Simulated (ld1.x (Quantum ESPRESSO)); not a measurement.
Which change was made? (Am, TM)

americium, norm-conserving Troullier–Martins (Kleinman–Bylander form), made with ld1.x (Quantum ESPRESSO) 7.5 (LDA (PZ), scalar-relativistic). Core [Xe] 4f14 5d10, reference 5f7 6s2 6p6 6d0.5 7s1.5 7p0. Waves: 6p (bound): rc 1.80 bohr; 6d (bound): rc 4.20 bohr; 5f (bound): rc 0.95 bohr; 6s (bound): rc 1.45 bohr. Local part: the s channel. Core correction: none.

Occupied shells without a wave of their own: 7s. They enter only through the test configuration that unscreens the potential.

Cutoffs, loose and tight: the cutoffs (Ry, on a coarse ladder) from which the occupation-weighted sum of valence levels, in a spherical-Bessel basis at the reference potential, stays within 10 and 1 mRy of its value at 400 Ry. They do not see the model core or the augmentation charge, which bear on the density cutoff. Test errors are all-electron minus pseudo excitation energies from the reference, over the configurations 5f7 6s2 6p6 6d0 7s2 7p0; 5f7 6s2 6p6 6d0 7s1 7p0; 5f7 6s2 6p6 6d0 7s0 7p0; 5f7 6s2 6p5 6d0 7s2 7p0; 5f7 6s2 6p6 6d0 7s1 7p1; 5f8 6s2 6p6 6d0 7s0 7p0; 5f7 6s2 6p6 6d1 7s0 7p0 (two spin-polarised tests are not counted in the largest error); variants that change the core or the reference have their own tests. The largest error is taken over the tests solved by every variant that gives reliable tests at all, those not shown here included: 5f7 6s2 6p6 6d0 7s1 7p0; 5f7 6s2 6p6 6d0 7s2 7p0; 5f7 6s2 6p6 6d1 7s0 7p0; 5f8 6s2 6p6 6d0 7s0 7p0.

The base gives: outcome: generated; cutoff, loose: 200 Ry; cutoff, tight: 260 Ry; bound ghosts: none; largest test error (meV): -162.

Task: After one change the result is: outcome: failed: run_pseudo: Errors in PS-KS equation. Which change was it?
A. wave 6s (bound): rc 1.45 bohr becomes 6s (bound): rc 1.78 bohr
B. wave 6s (bound): rc 1.45 bohr becomes 6s (bound): rc 1.14 bohr
C. wave 6s (bound): rc 1.45 bohr becomes 6s (bound): rc 2.02 bohr

Result: A. The others give: wave 6s (bound): rc 1.45 bohr becomes 6s (bound): rc 1.14 bohr → outcome: generated, misses its reference levels by 0.23 eV; cutoff, loose: 230 Ry; cutoff, tight: 300 Ry; bound ghosts: none; largest test error (meV): -444 | wave 6s (bound): rc 1.45 bohr becomes 6s (bound): rc 2.02 bohr → outcome: generated, misses its reference levels by 0.65 eV; cutoff, loose: 200 Ry; cutoff, tight: 260 Ry; bound ghosts: none; largest test error (meV): -1261.

Time and hardware: 4 timed runs behind this (1 unconverged or failed) lasted 0.58 to 6.1 s of wall time each, on one thread (processor not recorded).
